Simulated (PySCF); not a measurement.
Job file and geometry (Å, from GFN2-xTB) of an NMR shielding run on SMILES C[C](=O)[GeH2]/[CH]=C/Cl, C4H7ClGeO, GIAO PBE0/pcSseg-1 NMR shielding, non-relativistic, gas phase (PySCF); density fitting, a coarse starting grid and PySCF grid level 2 are the driver's defaults:

```
$ OMP_NUM_THREADS=1 python probes_run.py task.json out

{"job": {"kind": "nmr", "xc": "PBE0", "basis": "pcSseg-1"}, "charge": 0, "multiplicity": 1}
C     -2.032959     0.852918    -0.327884
C     -1.469313     0.241862     0.915090
O     -1.851874     0.489619     2.025888
Ge     0.061703    -1.054042     0.651580
C      1.696314    -0.078100     0.223413
C      2.276579    -0.136418    -0.963111
Cl     3.694237     0.752632    -1.373428
H     -2.807221     1.582989    -0.101717
H     -2.442020     0.056626    -0.949265
H     -1.221524     1.323072    -0.883402
H      0.262821    -1.818705     1.926393
H     -0.197066    -2.018969    -0.478958
H      2.114952     0.559954     0.990033
H      1.914695    -0.753911    -1.771383
```

**Question.** Write the output of this run.

**Answer.** 
```
coarse grid: 56936 points
cycle   1  E = -2767.9088361132  dE =  1.784e-01  |g| = 1.145e+00  |ddm| = 3.556e+00
cycle   2  E = -2767.3631155497  dE =  5.457e-01  |g| = 1.981e+00  |ddm| = 2.286e+00
cycle   3  E = -2768.0437969136  dE = -6.807e-01  |g| = 4.258e-01  |ddm| = 1.961e+00
cycle   4  E = -2768.0750623474  dE = -3.127e-02  |g| = 1.007e-01  |ddm| = 3.228e-01
cycle   5  E = -2768.0762989007  dE = -1.237e-03  |g| = 3.309e-02  |ddm| = 8.781e-02
cycle   6  E = -2768.0765395034  dE = -2.406e-04  |g| = 1.381e-02  |ddm| = 3.750e-02
cycle   7  E = -2768.0765833472  dE = -4.384e-05  |g| = 3.061e-03  |ddm| = 1.293e-02
cycle   8  E = -2768.0765851826  dE = -1.835e-06  |g| = 8.031e-04  |ddm| = 2.773e-03
final grid: 118432 points
cycle   9  E = -2768.0766477000  dE =  1.746e-07  |g| = 1.375e-03  |ddm| = 3.138e-03
cycle  10  E = -2768.0766467014  dE =  9.986e-07  |g| = 2.713e-03  |ddm| = 3.106e-03
cycle  11  E = -2768.0766480571  dE = -1.356e-06  |g| = 2.399e-04  |ddm| = 1.991e-03
cycle  12  E = -2768.0766480708  dE = -1.372e-08  |g| = 1.136e-05  |ddm| = 2.151e-04
cycle  13  E = -2768.0766480708  dE = -3.593e-11  |g| = 5.146e-06  |ddm| = 1.791e-05
converged SCF energy = -2768.0766480708

GIAO shielding tensors (ppm)
atom      isotropic    diamagn.    paramagn.     s11        s22        s33       span
  0 C      146.538     251.790    -105.251    114.588    133.765    191.262     76.674
  1 C      -45.627     253.385    -299.011   -118.623   -106.164     87.907    206.530
  2 O     -482.570     399.393    -881.964  -1269.705   -479.929    301.923   1571.628
  3 Ge    1522.891    2755.954   -1233.064   1469.100   1512.483   1587.090    117.990
  4 C       53.072     259.240    -206.168    -51.062     51.103    159.174    210.236
  5 C       41.511     252.119    -210.608    -68.454     74.857    118.128    186.582
  6 Cl     669.663    1144.606    -474.943    422.312    633.363    953.316    531.004
  7 H       29.488      28.201       1.287     26.667     26.807     34.989      8.322
  8 H       29.197      29.630      -0.432     26.107     29.564     31.922      5.815
  9 H       28.891      31.448      -2.557     25.300     30.259     31.113      5.813
 10 H       27.591      29.256      -1.666     21.371     22.432     38.968     17.597
 11 H       27.088      30.073      -2.985     22.275     22.329     36.660     14.385
 12 H       25.244      31.534      -6.290     22.741     23.939     29.052      6.311
 13 H       25.105      30.458      -5.354     20.153     25.571     29.591      9.438
```

Relativistic effects, spin–orbit coupling among them, are left out; they matter for Ge and for the light atoms bonded to it.

Size and cost of the density-fitted run: 185 basis functions, 34 s wall time on 1 thread of an Arm Neoverse V2, shared host; peak memory 0.89 GiB.
